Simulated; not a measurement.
Coupled-cluster run, CH5GaOSn.

```yaml
crystal:
  periodic: [false, false, false]
  atoms:
    - {symbol: O, position_ang: [2.958294, -0.590934, -0.319061]}
    - {symbol: C, position_ang: [2.059235, 0.073277, -0.410127]}
    - {symbol: Ga, position_ang: [0.210647, 1.189347, -0.499607]}
    - {symbol: Sn, position_ang: [-1.242782, -0.752060, 0.521757]}
    - {symbol: H, position_ang: [0.188423, 1.383872, -2.057723]}
    - {symbol: H, position_ang: [0.654691, 2.356795, 0.452161]}
    - {symbol: H, position_ang: [-2.883514, -0.279569, 0.634658]}
    - {symbol: H, position_ang: [-1.201007, -2.182334, -0.421327]}
    - {symbol: H, position_ang: [-0.743997, -1.198414, 2.099269]}
basis:
  gaussian: {orbitals: def2-SVP}
correlation: {method: ccsd_t}
```

```sh
$ dft run in.yaml --threads 4 --pin off --events-out ev --progress --plain --max-ram 10444MiB
```

Output of the program, abridged:

```
Functional definition: HF
1194 factors; integrals over basis functions are off by at most 1.3e-3 eV
mean field evaluation 1: about -61274.2383 eV, gradient 2.7e1 eV
mean field evaluation 2: about -61274.3025 eV, gradient 2.7e1 eV
mean field evaluation 4: about -61276.3516 eV, gradient 3.3e0 eV
mean field evaluation 8: about -61276.3960 eV, gradient 1.7e-1 eV
mean field -61276.39616917 eV, -2251.8660245841 hartree, gradient 1.9e-6 eV, S^2 0.000000; 0 other end points of the search recorded, 0 dependent functions left out
15 core orbitals not correlated: weight in the atoms' cores, before any rotation towards them, 1.000 or more for the frozen orbitals, at most 0.000 for the correlated occupied ones
reference -61276.39616917 eV, -2251.8660245841 hartree; 21, 21 occupied and 75, 75 virtual orbitals, 1194 factors
second order -17.41371661 eV of doubles, -0.00000000 eV of singles
cycle   1  -17.32798204 eV  change    8.6e-2 eV  update   1.4e-1
cycle   2  -18.07772918 eV  change   -7.5e-1 eV  update   4.4e-2
cycle   3  -18.24257122 eV  change   -1.6e-1 eV  update   2.2e-2
cycle   4  -18.22866542 eV  change    1.4e-2 eV  update   4.6e-3
cycle   5  -18.23096472 eV  change   -2.3e-3 eV  update   1.8e-3
cycle   6  -18.23092720 eV  change    3.8e-5 eV  update   5.7e-4
cycle   7  -18.23056223 eV  change    3.6e-4 eV  update   3.0e-4
cycle   8  -18.23050400 eV  change    5.8e-5 eV  update   1.1e-4
cycle   9  -18.23053022 eV  change   -2.6e-5 eV  update   5.0e-5
perturbative correction -0.64043355 eV, -0.0235354988 hartree
Total energy: -61295.26713294 eV, -2252.5595197112 hartree
```

It took 4.5 s on 4 threads of an Intel Xeon 6975P-C on a shared host, with 0.61 GiB of host memory at the peak.

Correlation energy per correlated electron: -0.449 eV. T1 diagnostic: 0.0139.
